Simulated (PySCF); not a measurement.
**How methods differ on the ionisation energy of Md⁶³⁺**

Md⁶³⁺ [Kr] 4d2 (3F) → Md⁶⁴⁺ [Kr] 4d1 (2D), as a difference of total energies. Calculation: PySCF 2.14, in an uncontracted even-tempered set (18 s from 10 bohr⁻², ratio 2.5; 14 p from 14 bohr⁻², ratio 2.5; 8 d from 14 bohr⁻², ratio 2.5; 4 f from 55 bohr⁻², ratio 2.7; 3 g from 82 bohr⁻², ratio 2.7); the spin-free X2C one-electron Hamiltonian (Gaussian nucleus). Correlated levels: outer shells: [Ar] 3d10 frozen; virtual orbitals above 40 to 60 times the deepest correlated orbital energy dropped. The calculations carry no spin-orbit coupling.

```tsv
method	ionisation energy (eV)
UHF	4233.6
LDA	4235.0
PBE	4235.4
PBE0	4235.4
r2SCAN	4235.3
MP2 (outer shells)	4233.2
SCS-MP2 (outer shells)	4233.2
```

Spin-orbit coupling is strong in these open shells (close to jj coupling). The scalar numbers leave it out and a first-order estimate fails, so it can dominate the gap to the real levels.

Breit and QED terms and the two-electron picture change are absent.

For comparison: 4286 ± 19 eV (theoretical estimate listed by NIST; NIST Atomic Spectra Database, ionization energies).
